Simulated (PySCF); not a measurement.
Al(H)(OH)2(MeCN) (C2H6AlNO2), SMILES C(C)#N.[OH][AlH][OH] (of its parts, which are bonded in the computed structure), neutral, multiplicity 1.

Coordinates come from a PBE0-D3(BJ)/def2-SVP optimisation. The structure was generated by enumeration; whether it is a known compound was not checked. The values are those of a single conformer.

Two levels are set side by side: PBE/def2-TZVP (PySCF) and HF/def2-TZVP (PySCF). Same geometry, gas phase. Differences are taken from unrounded values.

```json
[
 {"quantity": "orbital gap (eV)", "PBE": "3.96"},
 {"quantity": "highest occupied level (eV)", "PBE": "-5.80"},
 {"quantity": "lowest empty level (eV)", "PBE": "-1.84"},
 {"quantity": "dipole moment (D)", "PBE": "7.36"},
 {"quantity": "mean polarisability (bohr³)", "PBE": "66.3"}
]
```

Problem. These are the PBE values. What does HF give? (An estimate is asked for; the answer gives what the named calculation found.)

Solution. 
```json
[
 {"quantity": "orbital gap (eV)", "HF": "13.34", "PBE minus HF": "-9.38"},
 {"quantity": "highest occupied level (eV)", "HF": "-10.81", "PBE minus HF": "5.01"},
 {"quantity": "lowest empty level (eV)", "HF": "2.53", "PBE minus HF": "-4.37"},
 {"quantity": "dipole moment (D)", "HF": "7.88", "PBE minus HF": "-0.53"},
 {"quantity": "mean polarisability (bohr³)", "HF": "54.8", "PBE minus HF": "11.5"}
]
```

Without exact exchange PBE keeps part of each electron's self-repulsion, which lifts occupied levels and narrows the gap. PBE's more diffuse valence density responds more strongly to a field. Differences between two approximate levels are no errors against the true value.

Rough cost on one machine, each run with all the roots and properties that it gave: HF against PBE about 1/3.
